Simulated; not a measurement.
Species: Mt0.25+. Configuration: [Rn] 5f14 6d7.75 7s1 (fractional occupations, a model configuration).

Method: scalar-relativistic Kohn-Sham, LDA (Slater exchange, Perdew-Wang correlation), spin-unpolarised, spherical densities, point nucleus; computed with a radial shooting solver on a logarithmic mesh with Libxc functionals.

Energy parts (Ry):
| part | energy |
|---|---|
| total | -87362.0707 |
| kinetic | 114619.0209 |
| electron-nucleus | -232076.0454 |
| Hartree | 31352.1310 |
| exchange-correlation | -1257.1772 |

Orbitals (lengths in bohr, moments of r in powers of bohr; <r^-3> diverges for s and p1/2; r(max) is where P^2 peaks):
orbital  occ.  eigenvalue (Ry)  <r^-3>    r(max)      <r^2>
1s          2        -13193.56       -  0.005611  0.0001531
2s          2        -2650.422       -   0.03599   0.002238
2p          6        -2017.079  102000   0.03307   0.002287
3s          2        -704.1598       -    0.1039    0.01454
3p          6        -534.8483   26540    0.1120    0.01722
3d         10        -428.6154    2419   0.09255    0.01465
4s          2        -197.5868       -    0.2303    0.06518
4p          6        -142.8768    7605    0.2566    0.08184
4d         10        -102.4489   650.9    0.2592    0.08824
4f         14        -64.01349   152.5    0.2188    0.08046
5s          2        -49.61556       -    0.4607     0.2541
5p          6        -31.55292    2132    0.5265     0.3405
5d         10        -17.03716   158.7    0.5809     0.4430
6s          2         -8.41041       -    0.9276      1.104
6p          6         -3.81101   388.7     1.134      1.786
5f         14         -3.74055   25.31    0.6547     0.7065
7s          1         -0.72845       -     2.265      8.052
6d       7.75         -0.54336   13.62     1.544      4.740

The highest occupied level is 6d at -7.393 eV. The density falls to 0.001 e/bohr^3 at r = 4.43 bohr.

The calculation behind this took 0.17 s of wall time on one thread (processor not recorded).
